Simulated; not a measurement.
Q: The mean radii <r> (bohr) of the occupied orbitals of an atom or ion are listed with their occupations. Calculated with a radial shooting solver on a logarithmic mesh with Libxc functionals: Dirac Kohn-Sham, PBEsol, spin-unpolarised, spherical densities, finite nucleus; Fermi nuclear charge, rms radius of each element as measured or else 0.836 A^(1/3) + 0.57 fm.

| orbital | occ. | <r> |
|---|---|---|
| 1s1/2 | 1 | 0.01333 |
| 2s1/2 | 1 | 0.05303 |
| 3d3/2 | 0.4 | 0.1081 |
| 3d5/2 | 0.6 | 0.1126 |

Name the element and its charge. Open shells, if any, are shared by 2j + 1.

A: Z = 93, neptunium, charge +90: Np90+ in 1s1 2s1 3d1. The 1s radius gives Z: for a bare nucleus <r> = (2 gamma + 1)/(2Z) with gamma = sqrt(1 - (Z/c)^2), 0.01327 bohr for Z = 93, and screening makes it slightly larger (0.01333 here). The occupations add up to 3, and the charge is Z minus that.

The run behind this took 0.04 s on one thread (processor not recorded).
